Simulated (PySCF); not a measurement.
# Finite-field polarisability of Bi⁺ (bismuth, charge +1)

[Xe] 4f14 5d10 6s2 6p2, high-spin 3P determinant. All numbers are calculated (PySCF 2.14, a scalar-relativistic core potential, in aug-cc-pVDZ-PP with ECP60MDF (5s4p3d, 32 functions)). Frozen: 5s2 5p6 5d10. Energy changes in a uniform field (μhartree):

```json
{"axis": "x", "F (au)": "0.0029", "HF": "-102.573", "MP2": "-101.401", "CCSD": "-100.721", "CCSD(T)": "-100.769"}
{"axis": "x", "F (au)": "0.0058", "HF": "-410.318", "MP2": "-405.630", "CCSD": "-402.910", "CCSD(T)": "-403.104"}
{"axis": "y", "F (au)": "0.0026", "HF": "-98.993", "MP2": "-98.647", "CCSD": "-98.219", "CCSD(T)": "-98.275"}
{"axis": "y", "F (au)": "0.0052", "HF": "-396.160", "MP2": "-394.780", "CCSD": "-393.071", "CCSD(T)": "-393.295"}
```

By symmetry the remaining axis equals y.

(1) Derive α along x at CCSD(T) from the two fields.

(2) And the mean polarisability at each level?

Spin-orbit coupling is strong in this species (close to jj coupling), so the high-spin LS determinant is a model state, not a physical level.

A double-zeta set is small for polarisabilities.

Results:

(1) With ΔE = −αF²/2 − γF⁴/24, α = −(16 ΔE(F) − ΔE(2F))/(6F²) = 23.96 bohr³.

(2) The components xx, yy, zz at CCSD(T) are 23.96, 29.07, 29.07, the third axis being equal by symmetry to one of the two computed. Means: HF 27.65, MP2 27.49, CCSD 27.35, CCSD(T) 27.37 bohr³.
